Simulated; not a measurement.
Reactions of C$_{3}$H$_{7}$NSi (`C#C[SiH2]CN`).

Program: an electronic-structure code. Geometries: PBE0-D4/def2-TZVP. ΔE: electronic, gas phase. CBS: MP2 limit from def2 TZ/QZ plus the TZ coupled-cluster correction, frozen cores. This one scheme is used for every species. Functionals use def2-TZVPP. B3LYP here is the variant with VWN-RPA as its local correlation; programs differ in this. def2 core potentials past Kr. For Ge, Sb outer-core shells are correlated without core-valence functions, which leaves a few kJ/mol of doubt a bond. Scalar relativity is left out up to krypton. Each species was taken in one conformer, which may not be the lowest.

```tsv
reaction	B2PLYP (kJ/mol)	CCSD/CBS(def2) (kJ/mol)	ωB97M-V (kJ/mol)	B3LYP-D4 (kJ/mol)
`C#C[SiH2]CN` + `N=CO` → `N=COCN` + `C#C[SiH3]`	62	69	67	63
`C#C[SiH2]CN` + `C=O` → `C#C[SiH2]C=O` + CH₃NH₂	8	12	13	8
`C#C[SiH2]CN` + GeH₄ → `C#C[SiH2][GeH3]` + CH₃NH₂	-25	-25	-20	-25
`C#C[SiH2]CN` + `CC` → `C#C[SiH2]CC` + CH₃NH₂	-2	-3	-2	-2
`C#C[SiH2]CN` + `[SiH3]S` → `NC[SiH2]S[SiH3]` + `C#C`	-20	-25	-27	-26
`C#C[SiH2]CN` + `NCS` → `C#CSCN` + `NC[SiH3]`	45	57	49	40
`C#C[SiH2]CN` + `SS` → `NCSS` + `C#C[SiH3]`	4	10	9	3
`C#C[SiH2]CN` + `[OH][SbH2]` → `C#C[O][SbH2]` + `NC[SiH3]`	107	120	108	99
```

Problem. Give the CCSD(T)/CBS values in the same order. (An estimate is asked.)

Solution. The calculation gave: 68, 12, -25, -3, -28, 53, 7, 120 kJ/mol.

Largest T1 diagnostic: 0.015, for `C#C[SiH2]C=O`.

Wall times of runs on species here (4 to 14 atoms): PBE0-D4/def2-TZVPP single point (21 runs), 0.35 to 4.7 s each on 2 to 4 threads, plus one NVIDIA H100 GPU for one of the runs; PBE0-D4/def2-TZVP vibrational analysis (17 runs), 4 s to 3.2 min each on 2 to 4 threads. They ran on various AMD EPYC, Arm Neoverse and Intel Xeon processors (where recorded). Some hosts and some GPUs were shared, so the times are rough. The program was a development build.
